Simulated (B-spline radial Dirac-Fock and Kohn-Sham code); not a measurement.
Kohn-Sham estimates against Dirac-Fock for the levels of Rn⁷⁺

System: Rn⁷⁺, configuration [Xe] 4f14 5d10 6s1.

The density-functional columns are spherical, spin-unpolarised Dirac-Kohn-Sham results without Breit or QED terms: −ε is minus the orbital energy of the initial state and ΔSCF the difference of two total energies. The reference in the last column comes from Dirac-Fock energy differences between relaxed states, corrected for Breit and QED terms. All numbers are from a radial B-spline solver, in eV; a selection of levels is shown. For the 1s level of heavy atoms much of the gap between ΔSCF and the reference is the Breit and QED part, -581.7 eV here; for other levels the error of the functional can be larger.

```csv
level,PBE −ε,PBE ΔSCF,LDA −ε,LDA ΔSCF,Dirac-Fock
K (1s),98444.2,99141.4,98369.7,99064.4,98490.9
L1 (2s),17982.2,18116.2,17970.7,18105.0,18153.1
L2 (2p1/2),17314.4,17488.2,17308.9,17482.8,17428.4
L3 (2p3/2),14563.8,14704.6,14561.2,14702.1,14709.4
M1 (3s),4475.5,4518.2,4472.6,4515.4,4580.6
M2 (3p1/2),4170.3,4216.3,4169.1,4215.3,4255.3
M3 (3p3/2),3548.1,3588.8,3547.8,3588.6,3634.3
M4 (3d3/2),3049.0,3097.6,3049.4,3098.0,3112.3
M5 (3d5/2),2918.7,2965.4,2919.1,2965.9,2984.3
N1 (4s),1133.2,1154.4,1131.8,1153.1,1195.4
N2 (4p1/2),998.2,1019.5,997.6,1018.9,1051.8
N3 (4p3/2),841.7,861.7,841.1,861.0,894.4
N4 (4d3/2),622.4,642.3,622.4,642.3,662.1
N5 (4d5/2),593.2,612.7,593.3,612.8,632.8
N6 (4f5/2),306.9,326.6,307.5,327.2,327.0
N7 (4f7/2),299.9,319.3,300.4,319.9,320.2
O2 (5p1/2),237.7,249.7,238.2,250.2,256.9
O3 (5p3/2),204.8,216.0,204.9,216.1,224.0
O4 (5d3/2),133.5,143.6,133.7,143.9,142.6
O5 (5d5/2),128.8,138.8,129.0,139.0,138.0
P1 (6s),98.27,105.0,98.89,105.6,102.2
```

Problem. Order the estimates of the K (1s) level by their distance from the Dirac-Fock value, nearest first.
A. LDA ΔSCF
B. LDA −ε
C. PBE −ε
D. PBE ΔSCF

Solution. C (46.7 eV), B (121.2 eV), A (573.5 eV), D (650.5 eV).

An eigenvalue near the reference for a deep level is a cancellation of errors: it lacks relaxation, carries self-interaction and omits Breit and QED terms.

For the outermost level NIST gives 102 ± 2.1 eV (theoretical); the differences from it are PBE −ε -3.73, PBE ΔSCF +3.02, LDA −ε -3.11, LDA ΔSCF +3.60, Dirac-Fock +0.21 eV.

Values without a named source are computed, but for edge energies of neutral atoms, which are taken from tables.

Time and hardware: one of the runs behind this took 12 s on one thread of Arm Neoverse V1. The host was shared with other jobs, which can slow a run.
